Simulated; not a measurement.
Computed with an electronic-structure code on PBE0-D4/def2-TZVP structures; ΔE is electronic, products minus reactants. CCSD(T)/CBS is the MP2 limit (def2-TZVPP, def2-QZVPP) plus CCSD(T) − MP2 in def2-TZVPP, frozen cores. This one scheme is used for every species. Functionals use def2-TZVPP. Elements past krypton have def2 core potentials. For Sn outer-core shells are correlated without core-valence functions, which leaves a few kJ/mol of doubt a bond. Each species was taken in one conformer, which may not be the lowest.

Consider the ligand exchange at the Sn–S bond: `C[O][SnH]([SH])[Cl]` + HCl → `C[O][SnH]([Cl])[Cl]` + H₂S.

(1) Is it downhill or uphill in electronic energy at CCSD(T)/CBS, and by how much? (Best estimate.)

(2) What do these levels give: LDA (SPW92), revPBE-D4, r2SCANh-D4, CAM-B3LYP-D4, r2SCANh, CAM-B3LYP, RPA@PBE/def2-TZVPP, MP2/def2-SVP, CCSD(T)/def2-SVP, MP2/def2-TZVPP, SCS-MP2/def2-TZVPP, CCSD/CBS(def2)? (Estimate.)

Largest T1 diagnostic among the species: 0.013.

## Answers

(1) The program gave: Downhill: ΔE = -0.27 eV.

(2) The program gave: LDA (SPW92) -0.20, revPBE-D4 -0.23, r2SCANh-D4 -0.28, CAM-B3LYP-D4 -0.31, r2SCANh -0.29, CAM-B3LYP -0.33, RPA@PBE/def2-TZVPP -0.26, MP2/def2-SVP -0.30, CCSD(T)/def2-SVP -0.30, MP2/def2-TZVPP -0.24, SCS-MP2/def2-TZVPP -0.27, CCSD/CBS(def2) -0.29 eV.

From BLYP to BHLYP (50 % exact exchange), in def2-TZVPP and without D4, ΔE moves by −0.04 eV. At CCSD(T), def2-SVP lies −0.04 eV from the extrapolated value and def2-TZVPP +0.01 eV. In def2-TZVPP, CCSD(T) changes the Hartree–Fock value by +0.16 eV (the triples alone add +0.02 eV) and MP2 changes it by +0.18 eV.

Wall times of runs on species here (2 to 10 atoms): revPBE-D4/def2-TZVPP single point (4 runs), 0.15 to 2.6 s each on 2 to 4 threads; CAM-B3LYP-D4/def2-TZVPP single point (4 runs), 0.25 to 4.7 s each on 2 to 4 threads; CCSD(T)/def2-QZVPP single point (2 runs), 0.95 to 8 s each on 2 threads; PBE0-D4/def2-TZVP vibrational analysis (4 runs), 1.5 s to 3.1 min each on 2 to 4 threads. The processor was Arm Neoverse V1 (where recorded). Some hosts were shared, so the times are rough. The program was a development build.
